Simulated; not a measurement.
# Ligand exchange: BrF + CHBr2F → HF + CBr3F

Species: BrF (bromine fluoride), singlet; CHBr2F (dibromofluoromethane) `FC(Br)Br`, singlet; HF (hydrogen fluoride), singlet; CBr3F (tribromofluoromethane) `FC(Br)(Br)Br`, singlet. The partners trade Br for H: F–Br and C–H bonds give way to F–H and C–Br.

Shapes, held fixed at every level: PBE0-D4/def2-TZVP. Programs: an electronic-structure code. The zero-point and thermal change to 298 K, harmonic and unscaled (PBE0-D4/def2-TZVP), is -4.6 kJ/mol.

```
              level                    kind  ΔH(298 K) (kJ/mol)  less CCSD(T)/def2-TZVPP core time (sum over the molecules)
   SPW92/def2-TZVPP                     LDA              -166.5                     -1.3                              8.3 s
BHLYP-D4/def2-TZVPP           global hybrid              -154.8                    +10.4                               24 s
 PBE0-D4/def2-TZVPP           global hybrid              -160.0                     +5.2                               24 s
 wB97X-V/def2-TZVPP  range-separated hybrid              -149.9                    +15.3                               57 s
       MP2/def2-SVP     perturbation theory              -181.2                    -16.0                                  –
    CCSD/def2-TZVPP   coupled cluster or CI              -161.7                     +3.5                                  –
 CCSD(T)/def2-TZVPP   coupled cluster or CI              -165.2                      0.0                             17 min
```

The highest level, CCSD(T)/def2-TZVPP, gives ΔH(298 K) = -165.2 kJ/mol; the levels span -181.2 to -149.9. The column of differences is taken from that level and isn't an error. No measured value is set beside it here. Relativity is left out for Br unless named. Correlated rows may include outer-core shells of Br, which these sets cover unevenly. Core time is wall time times threads, on shared x86 and Arm servers, and rough.

Timing: 28 timed runs behind this (inputs of 2 to 5 atoms) took 0.15 s to 3.2 min of wall time each (median 1.3 s), on 2 to 4 threads of various AMD EPYC and Arm Neoverse processors (where recorded). For example: PBE0-D4/def2-TZVPP single point (4 runs), 0.15 to 3.7 s each; CCSD(T)/def2-SVP single point (4 runs), 0.15 to 14 s each; wB97X-V/def2-TZVPP single point (4 runs), 0.4 to 8.5 s each; PBE0-D4/def2-TZVP vibrational analysis (4 runs), 1.2 s to 2 min each. Each time covers all that its run computed. Some hosts were shared with other jobs. The program was a development build.
